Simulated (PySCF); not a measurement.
Unknown compound

An unknown has the formula C7H6O2. Its calculated NMR data are:

1H NMR (600 MHz, computed): δ 6.90 (d, 1H), 5.61 (m, 1H), 3.92 (m, 1H), 2.04 (s, 3H).

13C{1H} NMR (computed): δ 178.4, 151.8, 117.0, 87.0, 77.7, 38.1, 4.6.

[PySCF: structure optimised with GFN2-xTB; PBE0/pcSseg-1 with gauge-including orbitals; one conformer; non-relativistic Hamiltonian; equivalent nuclei averaged; gas phase]

Shifts are taken against calculated references (same method and geometry level): TMS for 1H (σ = 31.72 ppm) and 13C (σ = 186.93 ppm).

Question: Which of these isomers gave the spectra?
A. CC=C=C=C1COC1=O
B. C=C1C=CC=C1C(=O)O
C. CC#CC1=COC=CO1
D. C#Cc1c(OCC)c1=O
E. O=COc1ccccc1
F. CC#C[C@@H]1C=COC1=O

Answer: F. 

- The formula gives 5 degrees of unsaturation (1 ring in the answer).
- 7 carbon signals for 7 carbons: no two carbons are equivalent.
- Carbon types of the structure: 3 × C, 3 × CH, 1 × CH3, which accounts for all hydrogens.
- δC 178.4: ester carbonyl carbon; it is a carbonyl in resonance with an O or N lone pair, the region of acids, esters and amides.
- δC 151.8: alkene carbon bearing oxygen; an sp2 carbon further deshielded by the attached heteroatom.
- δC 117.0: β carbon of an enol-ether or enamine type C=C.
- δC 87.0, 77.7: alkyne carbon; sp carbons lie upfield of alkene carbons because the cylindrical π system leaves one tensor component strongly shielded.
- δC 4.6: propargylic methyl carbon; aliphatic region, no heteroatom directly attached.

The others: CC#CC1=COC=CO1 has carbons computed at 141.2, 135.0, 131.9, 129.9, 101.1, 77.9, 5.6; CC=C=C=C1COC1=O would give 3 signals for carbon-bound and other non-exchanging H, not 4; C=C1C=CC=C1C(=O)O would give 5 signals for carbon-bound and other non-exchanging H, not 4; O=COc1ccccc1 would give 5 carbon signals, not 7; C#Cc1c(OCC)c1=O would give 3 signals for carbon-bound and other non-exchanging H, not 4.

Shifts are as computed. Against solution values, carbons near 30 ppm lie about +3 ppm off and those near 130 ppm about +5 ppm. Of 1211 compounds with measured shifts, 218 miss one by over three times the rms of a fit or turn the order of signals round; such compounds aren't used in these exercises. No couplings were computed; multiplicities are counted from neighbouring protons, with m where these are inequivalent, close in shift, in a saturated or five-membered ring or joined by F or P, and br s for small geminal =CH2 splittings.

Timing: 6 timed runs behind this (PBE0/pcSseg-1 NMR shielding; inputs of 15 atoms) needed 22 to 52 s of wall time each (median 40 s), on one thread of various Arm Neoverse and Intel Xeon processors (where recorded). Some hosts were shared with other jobs, which can slow a run.
